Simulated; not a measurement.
W(C6H5CF3)(CO)3 (C₁₀H₅F₃O₃W). The state is a triplet with charge 0. Geometry PBE-D4/def2-SVP; atoms count from 1.

Cartesian coordinates in Å:
```
W 0.6133 -0.4681 -0.6451
C -0.4407 1.1851 0.5365
C -0.1841 2.6556 0.4001
F -0.4500 3.0912 -0.8570
F 1.1069 2.9622 0.6846
F -0.9574 3.3905 1.2427
C 0.2475 0.4068 1.5595
C -0.0894 -0.9481 1.7507
C -1.2227 -1.5487 1.0971
C -1.8189 -0.8073 0.0160
C -1.5222 0.5517 -0.2072
H 1.0726 0.8670 2.1193
H 0.4935 -1.5340 2.4767
H -1.4518 -2.6118 1.2391
H -2.5839 -1.2854 -0.6136
H -2.0384 1.1203 -0.9922
C 0.8394 -2.4317 -1.0820
O 0.9478 -3.5655 -1.3239
C 2.6019 -0.4322 -0.5466
O 3.7663 -0.3781 -0.4669
C 0.5583 -0.2082 -2.6184
O 0.5122 -0.0115 -3.7695
```

In the def2 sets W takes a core potential; there is no spin–orbit coupling. Single mean-field runs in def2-TZVP are fitted with def2-universal-jkfit. At PBE0-D4/def2-TZVP a singlet of charge 0 lies 2.23 eV below the triplet, each at its own geometry.

Estimate the Mulliken populations from the PBE0/def2-TZVP orbitals of the program.


```csv
atom,charge (e),spin (α − β),d electrons
W1,0.35,0.80,4.61
C2,0.01,0.22,–
C3,0.45,-0.01,–
F4,-0.16,0.00,–
F5,-0.16,0.00,–
F6,-0.16,0.01,–
C7,-0.28,0.15,–
C8,-0.04,-0.09,–
C9,-0.19,0.59,–
C10,-0.04,-0.10,–
C11,-0.26,0.16,–
H12,0.17,-0.01,–
H13,0.14,0.00,–
H14,0.15,-0.03,–
H15,0.14,0.00,–
H16,0.17,-0.01,–
C17,0.02,0.03,–
O18,-0.12,0.05,–
C19,0.05,0.02,–
O20,-0.14,0.08,–
C21,0.05,0.02,–
O22,-0.14,0.08,–
```
Mulliken values depend strongly on the basis.

Where does the spin sit?

Summed by element: W 0.80, C 1.01, F 0.01, H -0.04, O 0.21, of 2 unpaired in all. Largest on single atoms: W1 0.80, C9 0.59, C2 0.22.

And the Mayer bond orders between heavy atoms (over 0.3)?

W1–C2 0.39 (2.29 Å); W1–C7 0.40 (2.40 Å); W1–C11 0.39 (2.41 Å); W1–C17 1.04 (2.02 Å); W1–C19 1.22 (1.99 Å); W1–C21 1.23 (1.99 Å); C2–C3 1.03 (1.50 Å); C2–C7 1.08 (1.46 Å); C2–C11 1.09 (1.46 Å); C3–F4 1.12 (1.36 Å); C3–F5 1.12 (1.36 Å); C3–F6 1.15 (1.36 Å); C7–C8 1.33 (1.41 Å); C8–C9 1.15 (1.44 Å); C9–C10 1.15 (1.44 Å); C10–C11 1.34 (1.41 Å); C17–O18 2.24 (1.16 Å); C19–O20 2.22 (1.17 Å); C21–O22 2.22 (1.17 Å).
